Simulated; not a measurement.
Reactions of `[OH][Al]([O][SiH3])[O][SiH3]`.

Isolated molecules relaxed with PBE0-D4/def2-TZVP; ΔE leaves out vibrations. CCSD(T)/CBS adds triple-zeta CCSD(T) − MP2 to the extrapolated MP2 energy (def2 sets, frozen cores). This one scheme is used for every species, atoms too. DFT in def2-TZVPP. No spin–orbit coupling; open shells (•) take unrestricted orbitals. Spin–orbit coupling would lower the free atoms: a little for Al, O, Si. Bonds to Br are less sure, by a few kJ/mol each and by 10 to 20 or more in all where they break to atoms, as the def2 sets lack core-valence functions. Scalar relativity is left out up to krypton. Each species was taken in one conformer, which may not be the lowest.

```
                                                                                                     reaction  B2PLYP (kJ/mol)  MP2/CBS(def2) (kJ/mol)  CCSD(T)/CBS(def2) (kJ/mol)
                       `[OH][Al]([O][SiH3])[O][SiH3]` + `O[SiH3]` → `[SiH3][O][Al]([O][SiH3])[O][SiH3]` + H₂O              -21                     -25                         -26
                                 `[OH][Al]([O][SiH3])[O][SiH3]` + HBr → `[OH][Al]([Br])[O][SiH3]` + `O[SiH3]`                1                      -7                          -3
                                                   `[OH][Al]([O][SiH3])[O][SiH3]` → Al• + 7 H• + 3 O• + 2 Si•             4709                    4886                        4793
                   `[OH][Al]([O][SiH3])[O][SiH3]` + `O[SiH2]S` → `[SiH3]O[SiH2]S` + `[OH][Al]([OH])[O][SiH3]`                6                       3                           4
                                        `[OH][Al]([O][SiH3])[O][SiH3]` → `[OH][Al]([OH])[O][SiH3]` + `[SiH2]`              342                     364                         343
                     `[OH][Al]([O][SiH3])[O][SiH3]` + `COB(O)F` → `COB(F)O[SiH3]` + `[OH][Al]([OH])[O][SiH3]`               19                      18                          18
                                 `[OH][Al]([O][SiH3])[O][SiH3]` + H₂S → `[OH][Al]([SH])[O][SiH3]` + `O[SiH3]`               49                      44                          46
`[OH][Al]([O][SiH3])[O][SiH3]` + `C[SiH2][NH][AlH2]` → `C[SiH]([SiH3])[NH][AlH2]` + `[OH][Al]([OH])[O][SiH3]`              117                     117                         111
                               `[OH][Al]([O][SiH3])[O][SiH3]` + CH₃OH → `C[O][Al]([OH])[O][SiH3]` + `O[SiH3]`               26                      27                          28
                                        `[OH][Al]([O][SiH3])[O][SiH3]` + H₂ → `[SiH3][O][AlH][O][SiH3]` + H₂O              112                     117                         110
```

Largest T1 diagnostic: 0.018, for Al•.

Wall-clock times of runs on species here (2 to 16 atoms): PBE0-D4/def2-TZVPP single point (20 runs), 0.05 to 6 s each on 2 to 8 threads, plus one NVIDIA H100 GPU for 3 of the runs; CCSD(T)/def2-TZVPP single point (20 runs), 0.1 s to 5.4 min each on 2 to 8 threads, plus one NVIDIA H100 GPU for 4 of the runs; PBE0-D4/def2-TZVP relaxation (20 runs), 0.15 s to 3 min each on 2 to 8 threads, plus one NVIDIA H100 GPU for 4 of the runs; PBE0-D4/def2-TZVP vibrational analysis (17 runs), 0.15 s to 3.4 min each on 2 to 8 threads, plus one NVIDIA H100 GPU for 2 of the runs. They ran on various AMD EPYC, Arm Neoverse and Intel Xeon processors (where recorded). Some hosts and some GPUs were shared with other jobs. The program was a development build.
